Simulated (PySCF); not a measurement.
B(H)3(PH3) (BH6P), SMILES B.P (of its parts, which are bonded in the computed structure), neutral, multiplicity 1.

Geometry: B3LYP-D3(BJ)/def2-TZVP. The isomer is the one that the SMILES or the coordinates give; other isomers of the formula were not compared.

These are CAM-B3LYP/def2-TZVPD (PySCF) values and carry that method's errors.

Symmetry labels are those of the subgroup Cs that the program uses (full group C3v).

**Question.** List the valence orbital energies around the gap with their symmetry. (The exact figures need the calculation; the answer reports its results.)

**Answer.** 
```csv
orbital,symmetry,energy (eV)
HOMO−7,A',-131.50
HOMO−6,A',-21.40
HOMO−5,A',-15.78
HOMO−4,A",-13.79
HOMO−3,A',-13.79
HOMO−2,A',-10.35
HOMO−1,A',-10.04
HOMO,A",-10.04
LUMO,A',0.37
LUMO+1,A',1.06
LUMO+2,A",1.34
LUMO+3,A',1.34
```
